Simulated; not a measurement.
**Nudged elastic band run: CH12BN3Si**

Input:

```yaml
crystal:
  periodic: [false, false, false]
  atoms:
    - { symbol: B, position_ang: [-0.142233, 0.438187, -0.162876] }
    - { symbol: "N", position_ang: [-0.460156, 0.390925, 1.250473] }
    - { symbol: H, position_ang: [-1.370288, 0.724159, 1.563439] }
    - { symbol: H, position_ang: [0.25972, 0.576898, 1.949419] }
    - { symbol: "N", position_ang: [1.210211, 0.319473, -0.581864] }
    - { symbol: H, position_ang: [1.451344, 0.197578, -1.561218] }
    - { symbol: H, position_ang: [1.981349, 0.102426, 0.046519] }
    - { symbol: C, position_ang: [-1.319135, 0.585003, -1.224845] }
    - { symbol: H, position_ang: [-2.078431, -0.207497, -1.09173] }
    - { symbol: H, position_ang: [-1.8502, 1.548783, -1.111992] }
    - { symbol: H, position_ang: [-0.968167, 0.527979, -2.269629] }
    - { symbol: "N", position_ang: [-0.076647, -2.703943, 1.66853] }
    - { symbol: H, position_ang: [-0.838573, -3.260564, 2.05906] }
    - { symbol: Si, position_ang: [1.517082, -2.934825, 2.323826] }
    - { symbol: H, position_ang: [1.906706, -4.37887, 2.186761] }
    - { symbol: H, position_ang: [2.460317, -2.083724, 1.517784] }
    - { symbol: H, position_ang: [1.766931, -2.569919, 3.773596] }
    - { symbol: H, position_ang: [-0.373931, -1.726667, 1.517046] }
basis:
  gaussian: { orbitals: "6-31G*" }
hamiltonian:
  xc: pbe
neb:
  order_check: false
  images: 5
  f_tol: 0.03
  max_iterations: 60
  final_atoms:
    - { symbol: B, position_ang: [-0.05667169, -0.82527301, -0.40610297] }
    - { symbol: "N", position_ang: [0.24100432, 0.96753956, 2.85055819] }
    - { symbol: H, position_ang: [1.04360052, 0.51638313, 3.30790234] }
    - { symbol: H, position_ang: [0.41059987, 0.8768019, 1.83738035] }
    - { symbol: "N", position_ang: [1.03810061, 0.08833357, -0.36242813] }
    - { symbol: H, position_ang: [1.90720024, -0.08247906, 0.13890976] }
    - { symbol: H, position_ang: [1.09562647, 0.86972051, -1.00957891] }
    - { symbol: C, position_ang: [-1.29475883, -0.5299268, -1.36508534] }
    - { symbol: H, position_ang: [-1.60415083, -1.43063258, -1.92545867] }
    - { symbol: H, position_ang: [-2.17719056, -0.20714687, -0.78190478] }
    - { symbol: H, position_ang: [-1.09175535, 0.26163435, -2.10635179] }
    - { symbol: "N", position_ang: [-0.08201511, -2.0028233, 0.4414442] }
    - { symbol: H, position_ang: [-0.91621213, -2.57931543, 0.31283739] }
    - { symbol: Si, position_ang: [1.01427291, -2.55250439, 1.68856464] }
    - { symbol: H, position_ang: [1.35957037, -4.00441234, 1.49603107] }
    - { symbol: H, position_ang: [2.27912636, -1.74923274, 1.6083529] }
    - { symbol: H, position_ang: [0.4657834, -2.42044623, 3.08386563] }
    - { symbol: H, position_ang: [-0.55623156, 0.3491817, 3.04336313] }
  initial_path:
    images:
      - { positions_ang: [[-0.142233, 0.438187, -0.162876], [-0.460156, 0.390925, 1.250473], [-1.370288, 0.724159, 1.563439], [0.25972, 0.576898, 1.949419], [1.210211, 0.319473, -0.581864], [1.451344, 0.197578, -1.561218], [1.981349, 0.102426, 0.046519], [-1.319135, 0.585003, -1.224845], [-2.078431, -0.207497, -1.09173], [-1.8502, 1.548783, -1.111992], [-0.968167, 0.527979, -2.269629], [-0.076647, -2.703943, 1.66853], [-0.838573, -3.260564, 2.05906], [1.517082, -2.934825, 2.323826], [1.906706, -4.37887, 2.186761], [2.460317, -2.083724, 1.517784], [1.766931, -2.569919, 3.773596], [-0.373931, -1.726667, 1.517046]] }
      - { positions_ang: [[-0.08255406, 0.29592562, -0.10674891], [-0.29197444, 0.26053915, 1.46880017], [-1.1944234, 0.40556228, 1.85482364], [0.48504771, 0.45949025, 2.11070858], [1.26493961, 0.1965196, -0.64631853], [1.56576023, -0.19741949, -1.38563077], [1.94389332, 0.35063917, -0.31896052], [-1.32953154, 0.41798604, -1.07940807], [-2.03708403, -0.41148909, -0.91530306], [-1.87000239, 1.36259384, -0.89977577], [-1.02902401, 0.3958259, -2.13954227], [-0.04087673, -2.38520156, 1.30504414], [-0.73443333, -2.99912705, 1.38817986], [1.33832504, -2.69903513, 2.23401099], [1.6359267, -4.146577, 2.16101457], [2.4118477, -1.93515538, 1.67457703], [1.2767664, -2.29589034, 3.59959139], [-0.23670377, -1.52978482, 1.54723653]] }
      - { positions_ang: [[-0.02287512, 0.15366423, -0.05062182], [-0.12379288, 0.13015331, 1.68712733], [-1.01855881, 0.08696556, 2.14620828], [0.71037542, 0.3420825, 2.27199817], [1.31966822, 0.07356619, -0.71077306], [1.68017646, -0.59241697, -1.21004355], [1.90643763, 0.59885234, -0.68444003], [-1.33992808, 0.25096907, -0.93397113], [-1.99573706, -0.61548118, -0.73887613], [-1.88980477, 1.17640469, -0.68755953], [-1.08988101, 0.2636728, -2.00945554], [-0.00510647, -2.06646012, 0.94155827], [-0.63029366, -2.7376901, 0.71729971], [1.15956807, -2.46324526, 2.14419598], [1.36514739, -3.91428399, 2.13526814], [2.3633784, -1.78658677, 1.83137006], [0.7866018, -2.02186168, 3.42558678], [-0.09947655, -1.33290264, 1.57742707]] }
      - { positions_ang: [[0.03680382, 0.01140285, 0.00550527], [0.04438868, -0.00023254, 1.9054545], [-0.84269421, -0.23163116, 2.43759292], [0.93570314, 0.22467475, 2.43328775], [1.37439683, -0.04938721, -0.77522759], [1.79459269, -0.98741446, -1.03445632], [1.86898195, 0.84706552, -1.04991955], [-1.35032462, 0.08395211, -0.7885342], [-1.95439008, -0.81947326, -0.56244919], [-1.90960716, 0.99021553, -0.4753433], [-1.15073802, 0.13151971, -1.87936881], [0.0306638, -1.74771868, 0.57807241], [-0.52615399, -2.47625314, 0.04641957], [0.98081111, -2.22745539, 2.05438098], [1.09436809, -3.68199099, 2.10952171], [2.31490909, -1.63801815, 1.98816309], [0.2964372, -1.74783302, 3.25158217], [0.03775068, -1.13602046, 1.6076176]] }
      - { positions_ang: [[0.00564531, -0.2674891, -0.13169748], [0.10992723, 0.32235816, 2.22048906], [-0.2139293, 0.01770694, 2.72769606], [0.76066871, 0.44205047, 2.23465195], [1.26229809, -0.00348029, -0.63762777], [1.83212854, -0.68576932, -0.6433343], [1.61119679, 0.85461718, -1.03647267], [-1.33180269, -0.12067419, -0.98071792], [-1.83764367, -1.02319304, -1.01678568], [-1.99880163, 0.59109473, -0.57753046], [-1.13107713, 0.17489125, -1.9550298], [-0.00689584, -1.83275355, 0.53252967], [-0.65617337, -2.51060724, 0.13522551], [0.99196504, -2.33580505, 1.9324422], [1.18276885, -3.78946477, 1.90502483], [2.30298152, -1.67508968, 1.86155969], [0.35288593, -1.97203742, 3.19567665], [-0.1602434, -0.64095307, 2.08619944]] }
      - { positions_ang: [[-0.02551319, -0.54638105, -0.26890022], [0.17546577, 0.64494886, 2.53552363], [0.41483561, 0.26704503, 3.0177992], [0.58563429, 0.65942618, 2.03601615], [1.15019935, 0.04242664, -0.50002795], [1.86966439, -0.38412419, -0.25221227], [1.35341163, 0.86216885, -1.02302579], [-1.31328076, -0.3253005, -1.17290163], [-1.72089725, -1.22691281, -1.47112218], [-2.08799609, 0.19197393, -0.67971762], [-1.11141624, 0.2182628, -2.03069079], [-0.04445547, -1.91778842, 0.48698693], [-0.78619275, -2.54496133, 0.22403145], [1.00311898, -2.44415472, 1.81050342], [1.27116961, -3.89693855, 1.70052795], [2.29105394, -1.71216121, 1.73495629], [0.40933467, -2.19624182, 3.13977114], [-0.35823748, -0.14588568, 2.56478128]] }
      - { positions_ang: [[-0.05667169, -0.82527301, -0.40610297], [0.24100432, 0.96753956, 2.85055819], [1.04360052, 0.51638313, 3.30790234], [0.41059987, 0.8768019, 1.83738035], [1.03810061, 0.08833357, -0.36242813], [1.90720024, -0.08247906, 0.13890976], [1.09562647, 0.86972051, -1.00957891], [-1.29475883, -0.5299268, -1.36508534], [-1.60415083, -1.43063258, -1.92545867], [-2.17719056, -0.20714687, -0.78190478], [-1.09175535, 0.26163435, -2.10635179], [-0.08201511, -2.0028233, 0.4414442], [-0.91621213, -2.57931543, 0.31283739], [1.01427291, -2.55250439, 1.68856464], [1.35957037, -4.00441234, 1.49603107], [2.27912636, -1.74923274, 1.6083529], [0.4657834, -2.42044623, 3.08386563], [-0.55623156, 0.3491817, 3.04336313]] }
```

Run as:

```bash
$ dft run input.yaml --threads 4 --pin off --max-ram 5120MiB --backend cpu --events-out ev --progress --plain --runs-dir out
```

Output, in part (warnings, iteration lines, the closing report on the highest movable image, with atoms numbered from 0):

```
NEB end point (image 0): max|allowed force component| = 1.523e-2 eV/Å (the criterion of neb.relax_end_points is 1.000e-2)
NEB end point (image 6): max|allowed force component| = 2.522e-2 eV/Å (the criterion of neb.relax_end_points is 1.000e-2)
NEB iter   1: max|band force component| = 6.116e1 eV/Å  barrier→ = 17.7271 eV  barrier← = 17.7401 eV  Δτ_max = 0.2000 Å  (217 SCF iters)
NEB iter   2: max|band force component| = 1.823e1 eV/Å  barrier→ = 5.5649 eV  barrier← = 5.5779 eV  Δτ_max = 0.2000 Å  (179 SCF iters)
NEB iter   3: max|band force component| = 8.976e0 eV/Å  barrier→ = 2.6873 eV  barrier← = 2.7003 eV  Δτ_max = 0.2000 Å  (151 SCF iters)
NEB iter   4: max|band force component| = 2.851e0 eV/Å  barrier→ = 2.1731 eV  barrier← = 2.1860 eV  Δτ_max = 0.2000 Å  (157 SCF iters)
NEB iter   5: max|band force component| = 1.096e0 eV/Å  barrier→ = 1.8195 eV  barrier← = 1.8325 eV  Δτ_max = 0.2000 Å  (145 SCF iters)
NEB iter   6: max|band force component| = 1.353e0 eV/Å  barrier→ = 1.4830 eV  barrier← = 1.4959 eV  Δτ_max = 0.1004 Å  (143 SCF iters)
NEB iter   7: max|band force component| = 1.283e0 eV/Å  barrier→ = 1.2500 eV  barrier← = 1.2630 eV  Δτ_max = 0.1006 Å  (145 SCF iters)
NEB iter   8: max|band force component| = 1.282e0 eV/Å  barrier→ = 0.9979 eV  barrier← = 1.0109 eV  Δτ_max = 0.1004 Å  (145 SCF iters)
NEB iter   9: max|band force component| = 1.102e0 eV/Å  barrier→ = 0.8000 eV  barrier← = 0.8129 eV  Δτ_max = 0.1009 Å  (142 SCF iters)
NEB iter  10: max|band force component| = 6.104e-1 eV/Å  barrier→ = 0.6565 eV  barrier← = 0.6695 eV  Δτ_max = 0.2000 Å  (144 SCF iters)
NEB iter  11: max|band force component| = 9.518e-1 eV/Å  barrier→ = 0.5578 eV  barrier← = 0.5707 eV  Δτ_max = 0.1008 Å  (142 SCF iters)
NEB iter  12: max|band force component| = 3.349e-1 eV/Å  barrier→ = 0.5133 eV  barrier← = 0.5262 eV  CI = image 2  Δτ_max = 0.1988 Å  (150 SCF iters)
NEB iter  13: max|band force component| = 1.878e0 eV/Å  barrier→ = 0.9101 eV  barrier← = 0.9230 eV  CI = image 2  Δτ_max = 0.1003 Å  (143 SCF iters)
NEB iter  14: max|band force component| = 1.654e0 eV/Å  barrier→ = 0.9666 eV  barrier← = 0.9796 eV  CI = image 2  Δτ_max = 0.1979 Å  (148 SCF iters)
NEB iter  15: max|band force component| = 1.515e0 eV/Å  barrier→ = 1.0048 eV  barrier← = 1.0177 eV  CI = image 2  Δτ_max = 0.1978 Å  (143 SCF iters)
NEB iter  16: max|band force component| = 1.336e0 eV/Å  barrier→ = 1.0563 eV  barrier← = 1.0692 eV  CI = image 2  Δτ_max = 0.1971 Å  (145 SCF iters)
NEB iter  17: max|band force component| = 1.435e0 eV/Å  barrier→ = 1.0856 eV  barrier← = 1.0986 eV  CI = image 2  Δτ_max = 0.2000 Å  (146 SCF iters)
NEB iter  18: max|band force component| = 1.295e0 eV/Å  barrier→ = 0.9663 eV  barrier← = 0.9793 eV  CI = image 2  Δτ_max = 0.2000 Å  (144 SCF iters)
NEB iter  19: max|band force component| = 1.332e0 eV/Å  barrier→ = 0.8700 eV  barrier← = 0.8830 eV  CI = image 2  Δτ_max = 0.2000 Å  (143 SCF iters)
NEB iter  20: max|band force component| = 1.024e0 eV/Å  barrier→ = 1.0857 eV  barrier← = 1.0987 eV  CI = image 2  Δτ_max = 0.2000 Å  (151 SCF iters)
NEB iter  21: max|band force component| = 6.125e-1 eV/Å  barrier→ = 1.1176 eV  barrier← = 1.1306 eV  CI = image 2  Δτ_max = 0.1979 Å  (145 SCF iters)
NEB iter  22: max|band force component| = 3.966e-1 eV/Å  barrier→ = 1.0397 eV  barrier← = 1.0526 eV  CI = image 2  Δτ_max = 0.1993 Å  (144 SCF iters)
NEB iter  23: max|band force component| = 5.079e-1 eV/Å  barrier→ = 1.0190 eV  barrier← = 1.0320 eV  CI = image 2  Δτ_max = 0.1002 Å  (143 SCF iters)
NEB iter  24: max|band force component| = 3.011e-1 eV/Å  barrier→ = 1.0144 eV  barrier← = 1.0273 eV  CI = image 2  Δτ_max = 0.0999 Å  (147 SCF iters)
NEB iter  25: max|band force component| = 9.769e-2 eV/Å  barrier→ = 1.0110 eV  barrier← = 1.0240 eV  CI = image 2  Δτ_max = 0.1382 Å  (148 SCF iters)
NEB iter  26: max|band force component| = 9.831e-2 eV/Å  barrier→ = 1.0096 eV  barrier← = 1.0226 eV  CI = image 2  Δτ_max = 0.0695 Å  (145 SCF iters)
NEB iter  27: max|band force component| = 1.016e-1 eV/Å  barrier→ = 1.0089 eV  barrier← = 1.0218 eV  CI = image 2  Δτ_max = 0.0347 Å  (148 SCF iters)
NEB iter  28: max|band force component| = 6.094e-2 eV/Å  barrier→ = 1.0083 eV  barrier← = 1.0213 eV  CI = image 2  Δτ_max = 0.0347 Å  (150 SCF iters)
NEB iter  29: max|band force component| = 3.722e-2 eV/Å  barrier→ = 1.0080 eV  barrier← = 1.0209 eV  CI = image 2  Δτ_max = 0.0347 Å  (149 SCF iters)
NEB iter  30: max|band force component| = 2.617e-2 eV/Å  barrier→ = 1.0079 eV  barrier← = 1.0208 eV  CI = image 2  Δτ_max = 0.0000 Å  (311 SCF iters)
Total energy: -14244.90773256 eV, -523.4907036263 hartree
Atom 0 at    -0.055315    -0.341197     0.376063 Å, force    -0.006240    -0.020664     0.006777 eV/Å
Atom 1 at    -0.556485     0.456007     1.690703 Å, force     0.004506     0.002179    -0.002787 eV/Å
Atom 2 at    -1.418896     1.001964     1.610405 Å, force    -0.001666     0.003619     0.002169 eV/Å
Atom 3 at     0.149879     0.992661     2.204884 Å, force    -0.002238     0.004438     0.001074 eV/Å
Atom 4 at     1.445728    -0.140225     0.214417 Å, force    -0.000023     0.001141    -0.002847 eV/Å
Atom 5 at     1.781742    -0.476344    -0.694566 Å, force    -0.000948     0.000643     0.000283 eV/Å
Atom 6 at     1.736133     0.841188     0.275218 Å, force     0.001090     0.000276     0.002798 eV/Å
Atom 7 at    -1.063395    -0.194751    -0.875887 Å, force     0.002817    -0.000599     0.001874 eV/Å
Atom 8 at    -2.120812    -0.410855    -0.623973 Å, force     0.000198    -0.000245    -0.000000 eV/Å
Atom 9 at    -1.038563     0.827142    -1.300132 Å, force     0.000790    -0.000243     0.001391 eV/Å
Atom 10 at    -0.790489    -0.882845    -1.698399 Å, force     0.000619    -0.000718     0.000101 eV/Å
Atom 11 at    -0.196955    -1.784198     1.155131 Å, force     0.003941     0.011838    -0.008417 eV/Å
Atom 12 at    -0.941457    -2.428432     0.866977 Å, force    -0.005008     0.002171     0.001129 eV/Å
Atom 13 at     1.371729    -2.542854     1.550504 Å, force     0.005634     0.011044     0.000561 eV/Å
Atom 14 at     1.003055    -3.895912     2.116229 Å, force     0.000160    -0.001244    -0.002559 eV/Å
Atom 15 at     2.265020    -2.818106     0.378327 Å, force    -0.002399    -0.004831     0.000431 eV/Å
Atom 16 at     2.099492    -1.819340     2.638835 Å, force    -0.000497    -0.001828     0.000970 eV/Å
Atom 17 at    -0.594513    -0.838501     1.967563 Å, force    -0.000737    -0.006977    -0.002947 eV/Å
Dipole moment:    -0.260461     0.423734     0.036399 e Å
```

The run converged. A structure lower than the first end lies on the path between it and the top, so the climb from that side starts below the end, which may itself be a saddle point or a shallow side well. A vibrational analysis at the climbing image gives one clearly imaginary mode, 1266i cm⁻¹: a first-order saddle point. The orbitals stay closed-shell, which can raise the energy where a bond breaks towards radicals; this wasn't checked here.

Final band (atoms are numbered from 1 in the order of the input):

```
image  path coordinate (Å)  energy (kcal/mol)  B1–N2 (Å)  N12–H18 (Å)  B1–N12 (Å)
    0                 0.00                0.0       1.45         1.03        3.64
    1                 3.19               -0.3       1.44         1.03        3.49
    2                 6.39               23.2       1.62         1.31        1.65
    3                 9.18                6.6       1.79         2.98        1.51
    4                11.97                1.2       3.24         3.35        1.45
    5                14.76               -0.2       3.69         3.48        1.45
    6                17.54               -0.3       3.73         3.54        1.45
```

The run took 97 s on 4 threads of AMD EPYC 9R45 96-Core Processor (Zen 5), on a shared host, peak memory 0.21 GiB.
